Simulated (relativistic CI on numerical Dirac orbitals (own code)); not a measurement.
## Energy levels of Lv³⁸⁺

Method of calculation: Dirac-Coulomb-Breit CI, orbitals from a KLI potential per configuration, QED by a radiative potential, unscaled Slater integrals (own radial code, finite nucleus).

Configurations in the expansion (outside the closed core [Kr] 4d10 4f14): 5s²5p⁶5d¹⁰, 5s²5p⁶5d⁹5f, 5s²5p⁶5d⁹6s, 5s²5p⁶5d⁹5g, 5s²5p⁵5d¹⁰5f, 5s²5p⁶5d⁹6p, 5s²5p⁵5d¹⁰5g, 5s5p⁶5d¹⁰5f, 5s²5p⁶5d⁹6d, 5s²5p⁵5d¹⁰6s, 5s5p⁶5d¹⁰5g, 5s²5p⁶5d⁹6f, 5s²5p⁶5d⁹7s, 5s²5p⁵5d¹⁰6p, 5s²5p⁶5d⁹7p, 5s²5p⁶5d⁹6g, 5p⁶5d¹⁰5f², 5p⁶5d⁹5f³, 5p⁶5d⁹5f²6s, 5p⁶5d⁹5f²5g, 5p⁵5d¹⁰5f³, 5p⁶5d⁹5f²6p, 5p⁵5d¹⁰5f²5g. Double excitations out of closed p, d and f shells are left out; levels of such configurations are missing from the list, as are those of other unlisted configurations, and high levels can miss mixing partners. These lack a partner that the ground configuration has and come out too high: 5s²5p⁶5d⁹6d, 5s²5p⁵5d¹⁰6s, 5s²5p⁶5d⁹6f, 5s²5p⁶5d⁹7s, 5s²5p⁵5d¹⁰6p.

| No. | Configuration | Term | J | E (eV) | % | Next component (%) | Lifetime (s) |
| --- | --- | --- | --- | --- | --- | --- | --- |
| 1 | 5s²5p⁶5d¹⁰ | ¹S | 0 | 0.000 | 100 |  |  |
| 2 | 5s²5p⁶5d⁹5f | ³P° | 0 | 214.526 | 100 |  |  |
| 3 | 5s²5p⁶5d⁹5f | ³P° | 1 | 217.627 | 72 | 28 ³D° | 1.76e-09 |
| 4 | 5s²5p⁶5d⁹5f | ³H° | 5 | 220.911 | 55 | 41 ¹H° |  |
| 5 | 5s²5p⁶5d⁹5f | ³D° | 2 | 221.557 | 53 | 26 ³F° | 2.66e-04 |
| 6 | 5s²5p⁶5d⁹5f | ³F° | 3 | 223.985 | 56 | 18 ³D° | 3.06e-03 |
| 7 | 5s²5p⁶5d⁹5f | ³G° | 4 | 224.461 | 50 | 25 ¹G° | 8.17e-03 |
| 8 | 5s²5p⁶5d⁹5f | ³H° | 6 | 231.000 | 100 |  | 1.51e-04 |
| 9 | 5s²5p⁶5d⁹5f | ¹D° | 2 | 232.138 | 51 | 32 ³P° | 5.09e-06 |
| 10 | 5s²5p⁶5d⁹5f | ³F° | 4 | 235.500 | 65 | 31 ¹G° | 9.94e-05 |
| 11 | 5s²5p⁶5d⁹5f | ³G° | 5 | 237.159 | 81 | 17 ¹H° | 7.34e-05 |
| 12 | 5s²5p⁶5d⁹5f | ³D° | 3 | 238.162 | 46 | 44 ¹F° | 4.17e-05 |
| 13 | 5s²5p⁶5d⁹5f | ³D° | 1 | 246.549 | 65 | 26 ³P° | 1.21e-12 |
| 14 | 5s²5p⁶5d⁹5f | ³H° | 4 | 265.974 | 82 | 15 ¹G° | 1.30e-06 |
| 15 | 5s²5p⁶5d⁹6s | ³D | 3 | 267.005 | 100 |  | 4.29e-07 |
| 16 | 5s²5p⁶5d⁹5f | ³F° | 2 | 267.868 | 48 | 41 ¹D° | 1.23e-06 |
| 17 | 5s²5p⁶5d⁹6s | ¹D | 2 | 268.678 | 57 | 43 ³D | 1.08e-08 |
| 18 | 5s²5p⁶5d⁹5f | ³G° | 3 | 272.564 | 70 | 25 ¹F° | 1.18e-06 |
| 19 | 5s²5p⁶5d⁹5f | ³D° | 2 | 276.689 | 43 | 42 ³P° | 1.33e-06 |
| 20 | 5s²5p⁶5d⁹5f | ³H° | 5 | 279.556 | 44 | 42 ¹H° | 1.15e-06 |
| 21 | 5s²5p⁶5d⁹5f | ³F° | 3 | 282.072 | 39 | 35 ³D° | 1.04e-06 |
| 22 | 5s²5p⁶5d⁹5f | ³G° | 4 | 282.765 | 47 | 29 ¹G° | 1.19e-06 |
| 23 | 5s²5p⁶5d⁹5f | ¹P° | 1 | 304.375 | 89 | 7 ³D° | 7.79e-14 |
| 24 | 5s²5p⁶5d⁹6s | ³D | 1 | 313.264 | 100 |  | 6.37e-08 |
| 25 | 5s²5p⁶5d⁹6s | ³D | 2 | 314.400 | 57 | 43 ¹D | 7.11e-09 |
| 26 | 5s²5p⁶5d⁹6p | ³P° | 2 | 325.668 | 50 | 34 ³D° | 3.00e-11 |
| 27 | 5s²5p⁶5d⁹6p | ³F° | 3 | 326.815 | 45 | 33 ¹F° | 2.83e-11 |
| 28 | 5s²5p⁶5d⁹6p | ³F° | 2 | 372.260 | 76 | 19 ¹D° | 2.86e-11 |
| 29 | 5s²5p⁶5d⁹6p | ³D° | 1 | 375.575 | 49 | 32 ¹P° | 2.48e-13 |
| 30 | 5s²5p⁵5d¹⁰5f | ³D | 1 | 446.181 | 59 | 41 5s²5p⁶5d⁹5g ³D | 4.15e-12 |

Energies count from the lowest computed level; ° marks odd parity; lifetimes are radiative, by E1, M1, E2, M2, E3 decay to levels of this space only; some are left blank where a channel outside the calculation adds to the decay or the decay crosses a small, uncertain gap.

The mean weight of the leading LS term, summed over parents, in these 30 levels is 65 %, and that of the leading jj configuration (from the same eigenvectors) 96 %, so jj coupling describes them better and the LS labels are nominal.

At this charge energies of transitions that change n are usually good to better than 1 %, and those within a shell (Δn = 0) to a few per cent.

LS names give the leading component of a level, which can be under half, so a name can repeat, a term be missing and a line seem to break the LS rules.

Cost: the run behind this took 4.1 s of wall time on one thread of Arm Neoverse V2. The host was shared, so the time is rough.
